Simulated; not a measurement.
Start from `[CH3][Ga]([F])[SH]` and change one atom or group to get `[NH2][Ga]([F])[SH]`.

PBE0-D4/def2-TZVP geometries, multiplicity 1. Each molecule was computed in one conformer, which needn't be the lowest.

Scalar relativity is left out up to krypton.

| property | `[CH3][Ga]([F])[SH]` |
| --- | --- |
| size of the dipole moment (ωB97M-V/def2-TZVPP) / D | 3.34 |
| LUMO energy (PBE/def2-TZVPP) / eV | -1.49 |
| HOMO energy (PBE0/def2-TZVPP) / eV | -7.87 |
| size of the dipole moment (B3LYP/def2-TZVPP) / D | 3.37 |
| LUMO energy (B3LYP/def2-TZVPP) / eV | -0.98 |
| LUMO energy (ωB97M-V/def2-TZVPP) / eV | 0.99 |

Question: Give the same properties after the change, and the shifts. (An estimate is asked.)

Answer: Computed: 
```tsv
property	`[NH2][Ga]([F])[SH]`	shift
size of the dipole moment (ωB97M-V/def2-TZVPP) / D	1.93	-1.41
LUMO energy (PBE/def2-TZVPP) / eV	-1.61	-0.12
HOMO energy (PBE0/def2-TZVPP) / eV	-7.65	0.22
size of the dipole moment (B3LYP/def2-TZVPP) / D	1.96	-1.41
LUMO energy (B3LYP/def2-TZVPP) / eV	-1.03	-0.05
LUMO energy (ωB97M-V/def2-TZVPP) / eV	1.09	0.10
```

Dipoles are sizes alone; their direction can turn.

B3LYP here is the variant with VWN-RPA as its local correlation; programs differ in this.

Positive LUMOs are unbound, so they and the gaps depend on the basis.

Wall times of runs on species here (7 to 8 atoms): PBE0-D4/def2-TZVPP single point (2 runs), 2.4 to 4.5 s each on 2 to 4 threads; B97M-V/def2-TZVPP single point, 8 s on 4 threads; PBE0-D4/def2-TZVP relaxation (2 runs), 63 to 90 s each on 2 to 4 threads; PBE0-D4/def2-TZVP vibrational analysis, 93 s on 4 threads. They ran on AMD EPYC 7R13 or Arm Neoverse V1 (where recorded). Some hosts were shared, and the program was a development build.
